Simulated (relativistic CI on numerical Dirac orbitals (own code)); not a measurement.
# At LXV: computed level list

Computed by Dirac-Coulomb-Breit CI, KLI orbitals optimised for each configuration, model QED (radiative potential, 1s self-energy scaled to tabulated hydrogen-like ionisation energies), unscaled Slater integrals (own radial code, finite nucleus).

CI space (outside the closed core [Ne]): 3s2 3p6 3d3, 3s2 3p5 3d4, 3s 3p6 3d4, 3s2 3p6 3d2 4s, 3s2 3p6 3d2 4p, 3s2 3p6 3d2 4d, 3s2 3p5 3d3 4s, 3s2 3p6 3d2 4f, 3s2 3p5 3d3 4p, 3s 3p6 3d3 4s, 3s2 3p6 3d 4s 4p, 3p6 3d5, 3p5 3d6, 3p5 3d5 4s, 3s2 3p6 3d 4s2, 3s2 3p6 4s2 4p, 3s2 3p6 4s2 4d, 3p6 3d4 4s, 3p5 3d4 4s2. Double excitations out of closed p, d and f shells are left out; levels of such configurations are missing from the list, as are those of other unlisted configurations, and high levels can miss mixing partners. These lack a partner that the ground configuration has and come out too high: 3s2 3p5 3d3 4p.

The lowest level is 3s2 3p6 3d3 2D_3/2, with 42 % of that term; Hund's rules for 3s2 3p6 3d3 give 4F with J = 3/2, of which the calculation keeps J, while another term leads.

```tsv
No.	Configuration	Term	J	E (eV)	%	Next component (%)	Landé g	Lifetime (s)
1	3s2 3p6 3d3	2D	3/2	0.000	42	40 4F	0.740	
2	3s2 3p6 3d3	4F	5/2	131.433	79	18 2D	1.051	3.86e-08
3	3s2 3p6 3d3	4P	3/2	138.917	38	34 4F	1.148	4.90e-08
4	3s2 3p6 3d3	2H	9/2	142.570	49	41 2G	1.018	
5	3s2 3p6 3d3	2G	7/2	143.706	51	27 4F	1.023	6.21e-05
6	3s2 3p6 3d3	4P	1/2	145.642	56	44 2P	1.771	1.33e-07
7	3s2 3p6 3d3	2D	5/2	175.855	50	25 4P	1.201	5.51e-07
8	3s2 3p6 3d3	4F	7/2	273.147	71	27 2G	1.125	2.27e-08
9	3s2 3p6 3d3	4F	9/2	278.809	48	40 2H	1.121	3.82e-08
10	3s2 3p6 3d3	4P	3/2	286.053	40	36 2D	1.089	2.04e-08
11	3s2 3p6 3d3	2P	1/2	289.697	56	44 4P	1.535	3.05e-08
12	3s2 3p6 3d3	2H	11/2	289.737	100		1.074	1.02e-07
13	3s2 3p6 3d3	4P	5/2	290.509	44	36 2D	1.313	3.64e-08
14	3s2 3p6 3d3	2F	7/2	301.903	75	22 2G	1.072	7.88e-08
15	3s2 3p6 3d3	2F	5/2	302.776	46	38 2D	1.074	5.94e-08
16	3s2 3p6 3d3	2D	3/2	329.068	84	13 2P	0.850	4.57e-08
17	3s2 3p5 3d4	4P°	3/2	346.054	20	20 4D°	1.381	5.42e-11
18	3s2 3p6 3d3	2G	9/2	421.167	47	41 4F	1.165	2.01e-08
19	3s2 3p6 3d3	2P	3/2	438.792	45	38 2D	1.156	1.93e-08
20	3s2 3p6 3d3	2D	5/2	451.334	57	21 2F	1.166	1.71e-08
21	3s2 3p5 3d4	4D°	5/2	469.674	29	23 6D°	1.454	4.63e-11
22	3s2 3p5 3d4	4P°	1/2	479.247	27	23 2P°	1.722	2.33e-11
23	3s2 3p5 3d4	2D°	3/2	480.536	25	22 4F°	1.307	6.85e-11
24	3s2 3p5 3d4	4F°	9/2	482.152	27	21 2G°	1.175	5.86e-11
25	3s2 3p5 3d4	2F°	7/2	482.676	25	23 4D°	1.205	4.49e-11
26	3s2 3p5 3d4	4G°	11/2	486.413	30	30 2H°	1.131	9.18e-11
27	3s2 3p5 3d4	2G°	7/2	490.269	20	20 2F°	1.107	3.87e-11
28	3s2 3p5 3d4	4F°	5/2	497.317	23	23 2D°	1.053	3.25e-11
29	3s2 3p5 3d4	4D°	3/2	502.172	22	18 4P°	1.365	3.52e-11
30	3s2 3p5 3d4	4D°	5/2	506.139	24	18 4F°	1.241	6.67e-11
```

Energies count from the lowest computed level; ° marks odd parity; lifetimes are radiative, by E1, M1, E2, M2, E3 decay to levels of this space only; some are left blank where a channel outside the calculation adds to the decay or the decay crosses a small, uncertain gap.

The mean weight of the leading LS term, summed over parents, in these 30 levels is 45 %, and that of the leading jj configuration (from the same eigenvectors) 99 %, so jj coupling describes them better and the LS labels are nominal.

At this charge energies of transitions that change n are usually good to better than 1 %, and those within a shell (Δn = 0) to a few per cent.

LS names give the leading component of a level, which can be under half, so a name can repeat, a term be missing and a line seem to break the LS rules.

Run time: the run behind this took 1.8 s on one thread of Intel Xeon Platinum 8375C (Ice Lake). The host was shared, so the time is rough.
